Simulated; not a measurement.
Correlation energies of CH₉FN₂Si₂, SMILES `C[Si@H](N)[Si@@H](N)F` by basis set

```xyz
15

C     1.567    1.329    0.083
Si    0.352    0.299   -0.896
N    -1.154    1.163   -0.958
Si   -0.183   -1.689    0.223
N    -0.989   -1.201    1.642
F    -1.092   -2.599   -0.757
H     2.533    0.823    0.150
H     1.733    2.298   -0.395
H     1.199    1.501    1.097
H     0.961    0.012   -2.235
H    -1.133    2.145   -1.191
H    -1.937    0.722   -1.417
H     0.938   -2.579    0.625
H    -1.603   -0.402    1.621
H    -1.192   -1.822    2.406
```

Charge 0, multiplicity 1. The geometry is a stationary point of PBE0-D4/def2-TZVP. It is one conformer, not always the lowest. Frozen core, restricted reference, the Gaussian-basis code of the program. CBS rows extrapolate triple and quadruple zeta; past MP2 they add the triple-zeta difference.

```csv
basis,HF (Eh),MP2 corr.,CCSD corr.,(T),CCSD(T) total
def2-TZVPP,?,?,-1.15485,?,?
def2-QZVPP,?,-1.18748,–,–,–
CBS(def2),-829.62545,-1.25131,-1.30485,as TZ,-830.97156
```

Task: Fill in the withheld values. (Best estimate.)

Result: the program gave: def2-TZVPP HF (Eh): -829.59038; def2-TZVPP MP2 corr.: -1.10131; def2-TZVPP (T): -0.04126; def2-TZVPP CCSD(T) total: -830.78649; def2-QZVPP HF (Eh): -829.62120.

Wall-clock times of runs on this molecule (15 atoms): PBE0-D4/def2-TZVPP single point, 2 s; MP2/def2-QZVPP single point, 4.2 s; CCSD(T)/def2-TZVPP single point, 6.5 s; PBE0-D4/def2-TZVP relaxation, 33 s. They ran on one NVIDIA H100 GPU, with 2 threads of AMD EPYC 7R13. The hosts and some GPUs were shared, so the times are rough. The program was a development build.
